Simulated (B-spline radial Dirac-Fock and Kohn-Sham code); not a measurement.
**Photoemission from Fm³⁺ at Al Kα (taken as 1486.9 eV), detector at θ = 54.7°, φ = 0°**

System: fermium as Fm³⁺, configuration [Rn] 5f11. Method: Dirac-Hartree-Slater photoionisation with a Latter tail; cross sections with all multipoles, angular parameters from the dipole term and its interference with E2. Computed with a radial B-spline solver. Thresholds are orbital energies of the model. For linearly polarised light dσ/dΩ = σ/(4π) [1 + β P₂(cos θ) + (δ + γ cos²θ) sin θ cos φ], with θ from the polarisation vector and φ the angle between the beam and the projection of the electron momentum on the plane normal to the polarisation. The dipole factor is 1 + βP₂ and the non-dipole term is the rest of the bracket. Open shells are filled statistically over j.

Input of the calculation (task.json; shells as n, l, electrons):

```json
{"items": [{
  "Z": 100,
  "q": 3,
  "cfg": [[1, 0, 2], [2, 0, 2], [2, 1, 6], [3, 0, 2], [3, 1, 6], [3, 2, 10], [4, 0, 2], [4, 1, 6], [4, 2, 10], [4, 3, 14], [5, 0, 2], [5, 1, 6], [5, 2, 10], [5, 3, 11], [6, 0, 2], [6, 1, 6]],
  "A": 257,
  "rrms": 5.8852,
  "do": "xps",
  "hv": [55.3, 67.7, 100, 131.0, 145.0, 150, 221.0, 277.0, 300, 386.0, 400, 498.0, 499.0, 596.0, 603.0, 700.0, 728.0, 737.0, 800, 1486.9, 2000, 2680.0, 2984.4, 3500.0, 3720.0, 7390.0, 8370.0, 10700.0, 11400.0, 12000.0]
}]}
```

Launch: `python xray2_run.py task.json out`

```
subshell  threshold (eV)  σ (kb)      β      γ       δ  dipole factor  non-dipole term  dσ/dΩ (kb/sr)
   4p3/2          1393.0     118  -0.18  -0.24   0.221          1.000           +0.115           10.5
   4d3/2          1095.2     168   0.08   0.08   0.188          1.000           +0.176           15.8
   4d5/2          1027.2     267   0.54   0.23   0.123          1.000           +0.164           24.8
   4f5/2           633.4     465   0.77  -0.06   0.029          1.001           +0.009           37.3
   4f7/2           614.4     593   0.81  -0.05   0.032          1.001           +0.011           47.8
      5s           479.5    11.1   1.28   0.75   0.005          1.001           +0.209           1.07
   5p1/2           401.5    8.81   1.00   0.77   0.004          1.001           +0.214          0.852
   5p3/2           302.1    39.2   1.08   0.38   0.012          1.001           +0.113           3.47
   5d3/2           186.7    43.1   0.86   0.16   0.005          1.001           +0.048           3.59
   5d5/2           171.8    64.4   1.21   0.11   0.003          1.001           +0.033           5.30
   5f5/2           43.79    35.6   1.04   0.02   0.034          1.001           +0.032           2.93
   5f7/2           41.49    44.5   1.06   0.02   0.036          1.001           +0.035           3.67
      6s           95.73    2.65   1.37   0.70   0.003          1.001           +0.193          0.251
   6p1/2           71.54    1.86   1.19   0.74  -0.013          1.001           +0.191          0.177
   6p3/2           54.79    6.56   1.18   0.35   0.001          1.001           +0.096          0.572
```
